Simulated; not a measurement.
Species: Pa67+. Configuration: [Ar] 3d6. All-electron calculation, scalar-relativistic Kohn-Sham, PBE, spin-polarised, spherical densities, finite nucleus; open shells are filled with parallel spins first (spin-orbit coupling, left out, can overturn this in heavy ions); Fermi nuclear charge, rms radius 5.6995 fm. Program: a radial shooting solver on a logarithmic mesh with Libxc functionals.

Radial electron density D(r) = 4 pi r^2 rho(r):

```
   r/bohr * D(r) (the largest magnitude, 169, reaches the edge; | marks zero)
 0.001247 |        *
 0.001585 |           *
 0.001999 |               *
 0.002521 |                   *
 0.003179 |                        *
 0.004042 |                              *
 0.005097 |                                   *
 0.006428 |                                       *
 0.008106 |                                         *
  0.01022 |                                         *
    0.013 |                                      *
  0.01639 |                                    *
  0.02067 |                                     *
  0.02607 |                                          *
  0.03314 |                                                  *
  0.04179 |                                                      *
   0.0527 |                                                 *
  0.06646 |                                       *
  0.08449 |                                 *
   0.1066 |                                    *
   0.1344 |                                     *
   0.1695 |                          *
   0.2154 |          *
   0.2717 |  *
   0.3426 *
   0.4321 *
   0.5493 *
```

D(r) has 3 maxima, at r = 0.00878, 0.0418, 0.123 bohr, and minima at 0.0179, 0.0852 bohr, inside which lie 1.86, 11.02 electrons.

Timing: the calculation behind this needed 0.19 s of wall time on one thread (processor not recorded).
